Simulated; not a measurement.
Rn2+, configuration [Hg] 6p4. Method: scalar-relativistic Kohn-Sham, PBE, spin-polarised, spherical densities, finite nucleus; open shells are filled with parallel spins first (spin-orbit coupling, left out, can overturn this in heavy ions); Fermi nuclear charge, rms radius 5.6915 fm; computed with a radial shooting solver on a logarithmic mesh with Libxc functionals.

Unscreened Slater integrals over Kohn-Sham orbitals (hartree). They are taken over the spin-up orbitals. Empty in this configuration: 7s.

integral      value
F0(6p,6p)   0.40220
F2(6p,6p)   0.22090
F0(6p,6s)   0.43990
G1(6p,6s)   0.27578
F0(6p,5d)   0.49136
F2(6p,5d)   0.16036
G1(6p,5d)  0.054507
G3(6p,5d)  0.049138
F0(6p,7s)   0.25907
G1(6p,7s)  0.031143
F0(6s,6s)   0.49667
F0(6s,5d)   0.58590
G2(6s,5d)   0.11156
F0(6s,7s)   0.26722
G0(6s,7s)  0.014124
F0(5d,5d)   0.83802
F2(5d,5d)   0.44244
F4(5d,5d)   0.29852
F0(5d,7s)   0.28120
G2(5d,7s)  0.013571
F0(7s,7s)   0.21619

Derived for the open shells (J is the average intra-shell exchange parameter used in DFT+U). 6p: J = F2/5 = 0.04418 hartree.

The calculation behind this took 0.3 s of wall time on one thread (processor not recorded).
